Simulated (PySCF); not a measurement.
1,2-dihydrosiline (C5H8Si), SMILES C1[SiH2]CC=CC=1. Heavy atoms are numbered as in [CH:1]1=[CH:2][CH2:3][SiH2:4][CH:5]=[CH:6]1. Hydrogens are named by the atom that carries them.

The structure is a stationary point at B3LYP-D3(BJ)/def2-SVP. Other conformers were not sampled.

The numbers are results of PySCF with ωB97X/def2-TZVP, not measurements.

Atomic charges (e), one atom of each kind:

```csv
atom,Mulliken,meta-Löwdin,IAO
C1 (CH),-0.11,-0.15,-0.18
C2 (CH),-0.18,-0.08,-0.11
C3 (CH2),-0.31,-0.45,-0.56
Si4 (SiH2),(withheld),0.66,0.82
C5 (CH),-0.27,-0.38,-0.46
C6 (CH),-0.17,-0.08,-0.11
H on C1,(withheld),0.11,0.14
H on C2,(withheld),0.11,0.14
H on C3,(withheld),0.13,0.16
H on Si4,(withheld),-0.11,-0.14
H on C5,(withheld),0.12,0.15
H on C6,0.13,0.11,0.14
```

Problem. Complete the blanks. (Estimate from the structure and the level; the computed values follow.)

Solution. 
- Si4 (SiH2), Mulliken: 0.36
- H on C1, Mulliken: 0.13
- H on C2, Mulliken: 0.13
- H on C3, Mulliken: 0.14
- H on Si4, Mulliken: -0.05
- H on C5, Mulliken: 0.13

Problem. Give the Mayer and Wiberg (Löwdin basis) orders of the bonds. (Estimate from the structure and the level; the computed values follow.)

Solution. 
| bond | Mayer | Wiberg |
|---|---|---|
| C1–C2 | 1.89 | 1.98 |
| C2–C3 | 0.98 | 1.26 |
| C3–Si4 | 0.95 | 1.09 |
| Si4–C5 | 0.94 | 1.11 |
| C1–C6 | 1.04 | 1.27 |
| C5–C6 | 1.89 | 2.01 |
